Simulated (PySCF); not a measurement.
Someone meant to run CASSCF(8,6)/STO-3G in PySCF on C$_{3}$H$_{10}$Se$_{2}$Si (SMILES C[Si](C)(C)[Se][SeH]), singlet, geometry from GFN2-xTB.

Input for PySCF:
```python
from pyscf import gto, scf, mcscf
import numpy

mol = gto.M(
    atom='''
Se    0.60182407    0.12008912    0.98119728
Se   -0.48904032    1.94334013    0.10332819
H     0.65607193    2.51283872   -0.59324283
Si   -0.01440783   -1.51149922   -0.63160370
C    -1.91617259   -1.65464660   -0.58588746
C     0.86538855   -3.09803839   -0.05970761
C     0.60273597   -0.89733025   -2.33014137
H    -2.28126400   -2.32722282   -1.35549727
H    -2.25792758   -2.02631443    0.37625646
H    -2.37683333   -0.68269788   -0.74515800
H     0.56712356   -3.36847723    0.94857662
H     1.94349787   -2.97118969   -0.06196609
H     0.62274427   -3.92631215   -0.71640059
H     1.68212985   -0.77282967   -2.33507142
H     0.15738853    0.06324914   -2.57628686
H     0.34241942   -1.59655776   -3.11820578
''',
    basis='sto-3g',
    verbose=4,
)

mf = scf.RHF(mol)
mf.kernel()
mc = mcscf.CASSCF(mf, 8, 6)
mc.fix_spin_(ss=0.0)
mc.kernel()
occ = numpy.linalg.eigvalsh(mc.fcisolver.make_rdm1(mc.ci, mc.ncas, mc.nelecas))[::-1]
ss = mc.fcisolver.spin_square(mc.ci, mc.ncas, mc.nelecas)[0]
print('natural occupations', occ.round(4), ' <S^2>', round(ss, 4))
```

Output, abridged:

```
PySCF version 2.14.0

[INPUT] verbose = 4
[INPUT] num. atoms = 16
[INPUT] num. electrons = 110
[INPUT] charge = 0
[INPUT] spin (= nelec alpha-beta = 2S) = 0
[INPUT] symmetry False subgroup None
[INPUT] Mole.unit = angstrom
[INPUT] Symbol           X                Y                Z      unit          X                Y                Z       unit  Magmom
[...]
nuclear repulsion = 878.024742179549
number of shells = 40
number of NR pGTOs = 210
number of NR cGTOs = 70
basis = sto-3g
ecp = {}

******** <class 'pyscf.scf.hf.RHF'> ********
method = RHF
initial guess = minao
damping factor = 0
level_shift factor = 0
DIIS = <class 'pyscf.scf.diis.CDIIS'>
diis_start_cycle = 1
diis_space = 8
diis_damp = 0
SCF conv_tol = 1e-09
SCF conv_tol_grad = None
SCF max_cycles = 50
direct_scf = True
direct_scf_tol = 1e-13
Set gradient conv threshold to 3.16228e-05
Initial guess from minao.
init E= -5144.16089673984
[...]
cycle= 1 E= -5150.73884216157  delta_E= -6.58  |g|= 0.47  |ddm|= 4.65
[...]
cycle= 2 E= -5150.8661156497  delta_E= -0.127  |g|= 0.0803  |ddm|= 1.16
[...]
cycle= 3 E= -5150.86997464974  delta_E= -0.00386  |g|= 0.0184  |ddm|= 0.187
[...]
cycle= 4 E= -5150.87025597536  delta_E= -0.000281  |g|= 0.00492  |ddm|= 0.0578
[...]
cycle= 5 E= -5150.87027570297  delta_E= -1.97e-05  |g|= 0.00104  |ddm|= 0.0157
[...]
cycle= 6 E= -5150.87027664534  delta_E= -9.42e-07  |g|= 0.00021  |ddm|= 0.00354
[...]
cycle= 7 E= -5150.87027667612  delta_E= -3.08e-08  |g|= 3.1e-05  |ddm|= 0.000643
[...]
cycle= 8 E= -5150.87027667701  delta_E= -8.89e-10  |g|= 6.37e-06  |ddm|= 0.000117
[...]
Extra cycle  E= -5150.87027667703  delta_E= -1.64e-11  |g|= 2.65e-06  |ddm|= 2.08e-05
converged SCF energy = -5150.87027667703

******** <class 'pyscf.mcscf.mc1step.CASSCF'> ********
CAS (3e+3e, 8o), ncore = 52, nvir = 10
max_cycle_macro = 50
max_cycle_micro = 4
conv_tol = 1e-07
conv_tol_grad = None
orbital rotation max_stepsize = 0.02
orbital rotation threshold for CI restart = 0.01
augmented hessian ah_max_cycle = 30
augmented hessian ah_conv_tol = 1e-12
augmented hessian ah_linear dependence = 1e-14
augmented hessian ah_level shift = 1e-08
augmented hessian ah_start_tol = 2.5
augmented hessian ah_start_cycle = 3
augmented hessian ah_grad_trust_region = 3
kf_trust_region = 3
kf_interval = 4
ci_response_space = 4
ci_grad_trust_region = 3
with_dep4 0
natorb = False
canonicalization = True
sorting_mo_energy = False
ao2mo_level = 2
internal_rotation = False
[...]
CASCI E = -5150.87953735913  S^2 = 0.0000000
[...]
               |grad[o]|=0.00177  |grad[c]|=0.002  |ddm|=0.0027  |maxRot[o]|=0.0699
macro iter  12 (  7 JK    2 micro), CASSCF E = -5150.89946215845  dE = -5.64770912e-04  S^2 = 0.0000000
               |grad[o]|=0.00257  |grad[c]|=0.00211  |ddm|=0.00311  |maxRot[o]|=0.0699
macro iter  13 ( 21 JK    4 micro), CASSCF E = -5150.90523604851  dE = -5.77389007e-03  S^2 = 0.0000000
               |grad[o]|=0.00377  |grad[c]|=0.0269  |ddm|=0.0423  |maxRot[o]|=0.271
macro iter  14 ( 21 JK    4 micro), CASSCF E = -5150.90832684125  dE = -3.09079274e-03  S^2 = 0.0000000
               |grad[o]|=0.0103  |grad[c]|=0.0217  |ddm|=0.00502  |maxRot[o]|=0.173
macro iter  15 ( 21 JK    4 micro), CASSCF E = -5150.91010918369  dE = -1.78234244e-03  S^2 = 0.0000000
               |grad[o]|=0.00758  |grad[c]|=0.00926  |ddm|=0.00492  |maxRot[o]|=0.251
macro iter  16 ( 21 JK    4 micro), CASSCF E = -5150.91096363723  dE = -8.54453547e-04  S^2 = 0.0000000
               |grad[o]|=0.00495  |grad[c]|=0.0048  |ddm|=0.00273  |maxRot[o]|=0.305
macro iter  17 ( 21 JK    4 micro), CASSCF E = -5150.91142348313  dE = -4.59845895e-04  S^2 = 0.0000000
               |grad[o]|=0.00268  |grad[c]|=0.00377  |ddm|=0.0015  |maxRot[o]|=0.302
macro iter  18 ( 20 JK    4 micro), CASSCF E = -5150.91158710119  dE = -1.63618063e-04  S^2 = 0.0000000
               |grad[o]|=0.00134  |grad[c]|=0.00331  |ddm|=0.00156  |maxRot[o]|=0.225
macro iter  19 ( 10 JK    2 micro), CASSCF E = -5150.91159232628  dE = -5.22509345e-06  S^2 = 0.0000000
               |grad[o]|=0.000402  |grad[c]|=0.000171  |ddm|=0.000378  |maxRot[o]|=0.014
macro iter  20 (  4 JK    1 micro), CASSCF E = -5150.91159242767  dE = -1.01386831e-07  S^2 = 0.0000000
               |grad[o]|=6.2e-05  |grad[c]|=8.87e-05  |ddm|=3.2e-05  |maxRot[o]|=0.00156
macro iter  21 (  1 JK    1 micro), CASSCF E = -5150.91159242767  dE = -3.63797881e-12  S^2 = 0.0000000
               |grad[o]|=1.75e-05  |grad[c]|=2.38e-06  |ddm|=    0  |maxRot[o]|=    0
1-step CASSCF converged in  21 macro (341 JK  69 micro) steps
CASSCF canonicalization
Density matrix diagonal elements [1.96566008e+00 1.97647269e+00 1.97185822e+00 3.67818142e-02
 2.65337364e-02 9.48494206e-04 1.37670838e-02 7.97788019e-03]
CASSCF energy = -5150.91159242767
CASCI E = -5150.91159242767  E(CI) = -6.52098327703970  S^2 = 0.0000000
natural occupations [1.9783e+00 1.9732e+00 1.9634e+00 3.6700e-02 2.7700e-02 1.9100e-02
 9.0000e-04 6.0000e-04]  <S^2> 0.0
```

Task: What went wrong, and how is it mended?

Result: The numbers of orbitals and electrons are swapped; PySCF takes orbitals first. The run ends without an error, but with the wrong result: -5150.91159 Eh against -5150.89922 Eh for the correct input (-7.76 kcal/mol). Mend: CASSCF(mf, 6, 8).
```diff
 mf.kernel()
-mc = mcscf.CASSCF(mf, 8, 6)
+mc = mcscf.CASSCF(mf, 6, 8)
 mc.fix_spin_(ss=0.0)
```
